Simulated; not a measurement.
Reactions of `C[SiH2]BCCl`.

Calculated with an electronic-structure code (gas phase, PBE0-D4/def2-TZVP geometries, no zero-point term in ΔE). CCSD(T)/CBS adds triple-zeta CCSD(T) − MP2 to the extrapolated MP2 energy (def2 sets, frozen cores). This one scheme is used for every species. DFT in def2-TZVPP. For As, Ga outer-core shells are correlated without core-valence functions, which leaves a few kJ/mol of doubt a bond. Scalar relativity is left out up to krypton. One conformer a species, not always the lowest. Close contacts that the SMILES don't draw, and that count in the energies: Cl···B 2.17 Å in `C[SiH2]BCCl`; Cl···B 2.14 Å in `S[SiH2]BCCl`; Cl···B 2.18 Å in `[AlH2][BH]CCl`.

| reaction | ωB97X-V (kJ/mol) | PBE0-D4 (kJ/mol) | CCSD/CBS(def2) (kJ/mol) |
| --- | --- | --- | --- |
| `C[SiH2]BCCl` + `O[SiH2]F` → `C[SiH2]O[SiH2]F` + `BCCl` | -122 | -103 | -129 |
| `C[SiH2]BCCl` + `CSS` → `C[SiH2]SSC` + `BCCl` | -74 | -66 | -78 |
| `C[SiH2]BCCl` + `O[AsH2]` → `C[SiH2][AsH]O` + `BCCl` | -36 | -30 | -39 |
| `C[SiH2]BCCl` + `S[SiH2][GaH2]` → `S[SiH2]BCCl` + `C[SiH2][GaH2]` | -7 | -6 | -6 |
| `C[SiH2]BCCl` + HCl → `ClCCl` + `B[SiH2]C` | 87 | 98 | 89 |
| `C[SiH2]BCCl` + `OB[SiH3]` → `OBCCl` + `C[SiH2]B[SiH3]` | -17 | -13 | -19 |
| `C[SiH2]BCCl` + `COCF` → `COC(F)CCl` + `B[SiH2]C` | 33 | 47 | 33 |
| `C[SiH2]BCCl` + `C[SiH]([AlH2])Cl` → `[AlH2][BH]CCl` + `C[SiH2][SiH](C)Cl` | 9 | 9 | 10 |
| `C[SiH2]BCCl` + `NCF` → `C[SiH2]NCF` + `BCCl` | -55 | -38 | -59 |
| `C[SiH2]BCCl` + `N[SiH2]CO` → `C[SiH2]BN` + `OC[SiH2]CCl` | -77 | -74 | -75 |

Task: Give the CCSD(T)/CBS values in the same order. (Best estimate.)

Result: The calculation gave: -119, -74, -34, -6, 94, -15, 39, 10, -52, -73 kJ/mol.

Largest T1 diagnostic: 0.014, for `OB[SiH3]`.

Wall times of runs on species here (2 to 14 atoms): PBE0-D4/def2-TZVPP single point (27 runs), 0.2 to 8.5 s each on 2 to 4 threads, plus one NVIDIA H100 GPU for 2 of the runs; PBE0-D4/def2-TZVP vibrational analysis (20 runs), 1.5 s to 4.7 min each on 2 to 4 threads, plus one NVIDIA H100 GPU for one of the runs. They ran on various AMD EPYC and Arm Neoverse processors (where recorded). Some hosts and some GPUs were shared with other jobs. The program was a development build.
